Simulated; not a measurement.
def2 core potentials replace the inner electrons of Sn.

Cartesian coordinates (Å):
```xyz
53

Sn     3.0181    -0.0106    -0.4680
Sn     1.4038     2.8180    -0.0434
Sn    -1.8587     2.8251    -0.4699
Sn    -3.4969     0.0082    -0.0220
Sn    -1.8754    -2.8209    -0.4515
Sn     1.3873    -2.8275    -0.0203
O      2.3559     1.3281     1.0542
O     -0.3656     2.9050     1.0542
O     -2.6624     1.5784     1.0631
O     -2.6734    -1.5599     1.0743
O     -0.3853    -2.8975     1.0730
O      2.3476    -1.3318     1.0618
Sn     1.7570     0.0025     2.6625
Sn    -1.2019     1.7148     2.6437
Sn    -1.2121    -1.6945     2.6555
O     -0.2154     0.0042     1.8429
O      0.6999     1.6258     3.6432
O     -2.0779     0.0171     3.6453
O      0.7058    -1.6340     3.6250
O      2.2038     1.5597    -1.5716
O     -0.0895     2.8922    -1.5681
O     -2.8206     1.3281    -1.5570
O     -2.8284    -1.3250    -1.5479
O     -0.1050    -2.9049    -1.5470
O      2.1950    -1.5851    -1.5596
Sn     0.7444     1.6911    -3.1486
Sn    -2.2155    -0.0060    -3.1356
Sn     0.7354    -1.7204    -3.1353
O     -0.2441    -0.0085    -2.3260
O     -1.1753     1.6020    -4.1268
O     -1.1852    -1.6288    -4.1124
O      1.6090    -0.0204    -4.1351
H      4.7217    -0.0150    -0.6142
H      2.2545     4.2954     0.0809
H     -2.7078     4.3012    -0.6119
H     -5.1994     0.0150     0.1254
H     -2.7336    -4.2926    -0.5851
H      2.2309    -4.3078     0.1150
H     -1.9245     2.9560     3.5847
H     -1.9427    -2.9199     3.6108
H      1.0581     2.2866     4.2660
H     -2.8398     0.0231     4.2561
H      0.9989    -2.1828     4.3768
H      1.4568     2.9192    -4.1129
H     -3.6408    -0.0050    -4.0917
H      1.4407    -2.9581    -4.0927
H     -1.5278     2.2121    -4.8028
H     -1.5376    -2.2355    -4.7914
H      2.3364    -0.0247    -4.7865
C      3.5501     0.0022     3.8397
H      4.1045    -0.9280     3.6180
H      3.2781     0.0484     4.9104
H      4.1489     0.8860     3.5524
```
Charge +2, spin multiplicity 1.

Task: What is the computed HOMO–LUMO gap, HOMO and total energy (PBE-D3(BJ)/def2-SVP)?

Result: 
| Quantity | Value |
|---|---|
| HOMO–LUMO gap | 3.68 eV |
| HOMO | -11.92 eV |
| total energy | -112215.11 eV |
